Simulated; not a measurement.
Reactions of Cl3FGe, SMILES `[F][Ge]([Cl])([Cl])[Cl]`.

Gas-phase electronic energies from the program, PBE0-D4/def2-TZVP geometries. CCSD(T)/CBS adds triple-zeta CCSD(T) − MP2 to the extrapolated MP2 energy (def2 sets, frozen cores). This one scheme is used for every species. Functionals use def2-TZVPP. For Br, Ge outer-core shells are correlated without core-valence functions, which leaves a few kJ/mol of doubt a bond. Scalar relativity is left out up to krypton. Each species was taken in one conformer, which may not be the lowest.

```
                                                                                                  reaction  CCSD(T)/CBS(def2) (kJ/mol)
                      `[F][Ge]([Cl])([Cl])[Cl]` + `CC1(O)C=C1` → `[OH][Ge]([F])([Cl])[Cl]` + `CC1(Cl)C=C1`                           6
                                        `[F][Ge]([Cl])([Cl])[Cl]` + HBr → `[Cl][Ge]([Cl])([Cl])[Br]` + H–F                         -21
                                           `[F][Ge]([Cl])([Cl])[Cl]` + HCl → germanium tetrachloride + H–F                           ?
                              `[F][Ge]([Cl])([Cl])[Cl]` + `C#CCCS` → `[F][Ge]([SH])([Cl])[Cl]` + `C#CCCCl`                          25
`[F][Ge]([Cl])([Cl])[Cl]` + `O=C=[N][Al]([Cl])[Cl]` → `O=C=[N][Ge]([F])([Cl])[Cl]` + aluminium trichloride                           3
```

(1) Fill in the missing values. (Best estimate.)

Largest T1 diagnostic: 0.014, for `O=C=[N][Al]([Cl])[Cl]`.

## Answers

(1) The program gave: `[F][Ge]([Cl])([Cl])[Cl]` + HCl → germanium tetrachloride + H–F: -11.8 kJ/mol.

Wall times of runs on species here (2 to 11 atoms): PBE0-D4/def2-TZVPP single point (15 runs), 0.15 to 7.5 s each; PBE0-D4/def2-TZVP vibrational analysis (13 runs), 1.2 s to 2.5 min each. They ran on 2 to 4 threads of various AMD EPYC, Arm Neoverse and Intel Xeon processors (where recorded). Some hosts were shared with other jobs. The program was a development build.
